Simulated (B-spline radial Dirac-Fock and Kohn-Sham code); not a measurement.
# Elastic and transport cross sections of rutherfordium for positrons

Method: relativistic (Dirac) partial waves in the static field of the Dirac-Fock atom, without polarisation or absorption potentials. Computed with a radial B-spline solver. Below a few hundred eV the neglected polarisation potential matters, most of all at small angles. σ_tr1 and σ_tr2 weight the cross section with 1 − P₁ and 1 − P₂ of cos θ; "backward" is the share scattered beyond 90°.

```
energy (eV)  σ (a₀²)  σ_tr1 (a₀²)  σ_tr2 (a₀²)  σ/σ_tr1  backward (%)
        113     26.0         5.01         8.48     5.19           5.6
        148     23.6         4.19         7.11     5.64           5.1
        616     13.6         1.54         2.71     8.84           3.0
        755     12.5         1.31         2.34     9.50           2.8
       1010     11.0         1.04         1.89     10.6           2.4
       1290     9.93        0.853         1.56     11.6           2.1
       1410     9.55        0.791         1.46     12.1           2.0
       4620     5.56        0.254        0.511     21.9          0.91
       4930        ?            ?            ?        ?             ?
       6280     4.80        0.183        0.375     26.1          0.73
      28100     2.17       0.0305       0.0686     71.3          0.19
      31100     2.05       0.0266       0.0604     77.0          0.18
      33200     1.98       0.0244       0.0556     81.0          0.16
      59900     1.41       0.0108       0.0256      131         0.085
      65600     1.34      0.00949       0.0226      142         0.076
      70500     1.29      0.00855       0.0205      151         0.070
```

Problem. Fill in the row for 4.93 keV.

Solution. σ = 5.39 a₀², σ_tr1 = 0.238 a₀², σ_tr2 = 0.479 a₀², σ/σ_tr1 = 22.7, backward 0.87 %. The ratio σ/σ_tr1 is roughly the number of elastic collisions that randomise the direction.
